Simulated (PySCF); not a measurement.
The vertical singlet excitations below were computed for one of the candidates. Theory: PySCF, TDDFT PBE0/def2-SVPD, vertical, gas phase, core orbitals frozen in the response. Geometries: GFN2-xTB, one conformer each.

| state | E (eV) | f |
| --- | --- | --- |
| S1 | 7.31 | 0.027 |
| S2 | 7.67 | 0.016 |
| S3 | 7.75 | 0.020 |
| S4 | 7.95 | 0.035 |
| S5 | 7.96 | 0.014 |
| S6 | 8.06 | 0.0033 |
| S7 | 8.17 | 0.012 |
| S8 | 8.23 | 0.052 |

Task: Which candidate is it? All have the formula C4H11NSi2.
A. `CN(C)[SiH2]C#C[SiH3]`
B. `C=CN1[SiH2]CC[SiH2]1`
C. `C[C@H](C#N)C([SiH3])[SiH3]`

Result: C. Its S1, at 7.31 eV, is the highest among the candidates; the nearest of the others has S1 at 5.31 eV. S1 is HOMO→LUMO (96%). Löwdin shares by element: HOMO carbon 39% or more, silicon 28% (atoms not listed hold the other 33%); LUMO silicon 25%, hydrogen 8% or more, carbon 8% or more (atoms not listed hold the other 59%). At the same level the other candidates give, for their lowest levels:
- `C=CN1[SiH2]CC[SiH2]1`: 5.31 eV (f 0.001); 5.48 eV (f 0.009); 5.79 eV (f 0.003); 6.04 eV (f 0.306); 6.25 eV (f 0.033); T1 4.06 eV; HOMO -6.15, LUMO 0.25 eV
- `CN(C)[SiH2]C#C[SiH3]`: 4.70 eV (f 0.003); 5.11 eV (f 0.010); 5.61 eV (f 0.000); 5.89 eV (f 0.026); 5.92 eV (f 0.001); T1 4.54 eV; HOMO -6.41, LUMO -0.60 eV

Shape of the structure used: `[CH3:1][C@H:2]([C:3]#[N:4])[CH:5]([SiH3:6])[SiH3:7]`: C1–C2–C5–Si6 -174°.
Triplets come from the Tamm–Dancoff approximation.

Time and hardware: 3 timed runs behind this (TDDFT PBE0/def2-SVPD; inputs of 18 atoms) took 46 to 88 s of wall time each, on one thread of various AMD EPYC, Arm Neoverse and Intel Xeon processors. The hosts were shared, so the times are rough.
